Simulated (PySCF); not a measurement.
Oscillator strengths, rates and cross-sections

Compound: CH₇Ge₂NSi.
Numbering: `[N:1]#[C:2][GeH2:3][GeH2:4][SiH3:5]` (hydrogens: H6, H7 on Ge3; H8, H9 on Ge4; H10, H11, H12 on Si5)

Method used: TDDFT CAM-B3LYP/def2-SVPD, vertical, gas phase, core orbitals frozen in the response in PySCF. The structure is a single PBE0-D3(BJ)/def2-SVP conformer in the gas phase; no vibrational or solvent corrections. The CAM-B3LYP/def2-SVPD calculation is non-relativistic and has no spin–orbit coupling, an omission that weighs most on germanium. Torsions of this conformer, `[N:1]#[C:2][GeH2:3][GeH2:4][SiH3:5]`: C2–Ge3–Ge4–Si5 -39°.

Computed singlets with f of 0.002 or more:

| state | ν̃ (cm⁻¹) | f |
| --- | --- | --- |
| S1 | 54650 | 0.064 |
| S2 | 55680 | 0.367 |
| S3 | 55930 | 0.042 |
| S4 | 57890 | 0.0085 |
| S5 | 58560 | 0.026 |
| S6 | 59180 | 0.0092 |
| S7 | 59900 | 0.085 |
| S8 | 60610 | 0.022 |
| S9 | 62120 | 0.043 |
| S10 | 62780 | 0.258 |

Task: Turn these into Einstein A coefficients, radiative lifetimes, transition dipoles and integrated cross-sections.

Result: For one non-degenerate pair of states in vacuum, A = 0.6670 f ν̃² s⁻¹ with ν̃ in cm⁻¹, τ = 1/A, |μ|² = 3f / (2ΔE) in atomic units, and the integrated cross-section is ∫σ dE = 109.76 f Mb·eV.

| state | A (s⁻¹) | τ | \|μ\| (D) | ∫σ dE (Mb·eV) |
| --- | --- | --- | --- | --- |
| S1 | 1.3×10⁸ | 7.9 ns | 1.58 | 7 |
| S2 | 7.6×10⁸ | 1.3 ns | 3.74 | 40 |
| S3 | 8.8×10⁷ | 11 ns | 1.26 | 4.6 |
| S4 | 1.9×10⁷ | 53 ns | 0.56 | 0.93 |
| S5 | 5.9×10⁷ | 17 ns | 0.96 | 2.8 |
| S6 | 2.2×10⁷ | 46 ns | 0.58 | 1 |
| S7 | 2.0×10⁸ | 4.9 ns | 1.74 | 9.3 |
| S8 | 5.3×10⁷ | 19 ns | 0.87 | 2.4 |
| S9 | 1.1×10⁸ | 9 ns | 1.22 | 4.8 |
| S10 | 6.8×10⁸ | 1.5 ns | 2.96 | 28 |

Leading configurations: S1 H→L+3 (39%); S2 H→L (62%); S3 H→L+1 (60%); S4 H→L+4 (20%); S5 H→L+2 (59%); S6 H→L+4 (23%); S7 H-1→L (41%); S8 H-1→L+1 (35%); S9 H→L+4 (19%); S10 H→L+5 (47%) (H = HOMO, L = LUMO).

These lifetimes count emission to the ground state at the vertical energy alone; relaxation of the geometry and all other decay channels are left out.

Task: What is the integrated cross-section of all computed states together?

Result: Σf = 0.924 over S1 to S10, so 109.76 × Σf ≈ 101 Mb·eV.

Task: By what factor does the largest A in the list exceed the smallest?

Result: S2 has 40 times the rate of S4.

Task: How much energy does a mole of photons resonant with S2 carry?

Result: 6.904 eV × 96.485 = 666 kJ/mol (159 kcal/mol).

The vertical ionisation energy (ΔSCF) is 10.20 eV, 2.42 eV above S10.

Timing: the TDDFT CAM-B3LYP/def2-SVPD run behind this (12 atoms in its input) took 1.8 min of wall time on one thread (processor not recorded).
